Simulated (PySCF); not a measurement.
# A computed series MCl2

Computed with PySCF 2.14.0, PBE0, def2-SVP on the ligands, density fitting, scalar-relativistic core potentials, no spin-orbit coupling, vacuum. Each member is relaxed from one template within its symmetry. Distances are means of the shortest metal–ligand contacts, charges and spins Mulliken's; removal energies are rigid, with the ligand's formal charge and no counterpoise, so too large; for an anion taken off a cation in vacuum most of it is the attraction of opposite charges, and multiply charged cations can part far more cheaply with an electron moved from ligand to metal. lcecp potentials hold a fixed number of 4f electrons in the core, out of states, spins and gaps.

```tsv
metal	basis on the metal	point group	M–Cl (Å)	charge on M (e)	dipole (D)	removal of one Cl (eV)	strongest infrared band, degenerate modes summed (cm⁻¹)	unstable modes (below −25 cm⁻¹)
Ce	lcecp-0-SVP with ECP48	C2v	2.683	0.88	6.56	7.78	302	0
Sm	lcecp-0-SVP with ECP52	C2v	2.630	0.84	5.83	7.98	303	0
Gd	lcecp-0-SVP with ECP54	C2v	2.608	0.84	5.30	8.08	305	0
Tm	lcecp-0-SVP with ECP59	C2v	2.568	0.81	3.59	8.31	309	0
Pb	def2-SVP with ECP60	C2v	2.483	0.72	4.52	8.36	322	0
No	Stuttgart RSC 1997 with ECP60	C2v	2.501	0.89	6.38	8.26	300	0
```

Question: What does the calculation give for Yb, def2-SVP with ECP28?

Answer: point group: C2v, M–Cl (Å): 2.484, charge on M (e): 0.89, dipole (D): 5.13, removal of one Cl (eV): 8.32, strongest infrared band, degenerate modes summed (cm⁻¹): 314, unstable modes (below −25 cm⁻¹): 0.
```xyz
3

Yb    0.0000    0.0000   -0.1620
Cl    2.3250    0.0000    0.7125
Cl   -2.3250    0.0000    0.7125
```

From Ce to Tm the M–Cl distance shrinks by 0.12 Å, the lanthanide contraction, and the energy to remove one Cl rises by 0.53 eV.

One start shape was tried for each, so a minimum needn't be the lowest isomer. Oxidation states forced by the potential, rare, strongly oxidising or of another configuration in reality: CeCl2, GdCl2.

Time and hardware: 28 timed runs behind this (inputs of 3 atoms) took 0.2 to 43 s of wall time each (median 6.4 s), on 2 threads of various AMD EPYC and Arm Neoverse processors. The hosts were shared with other jobs, which can slow a run.
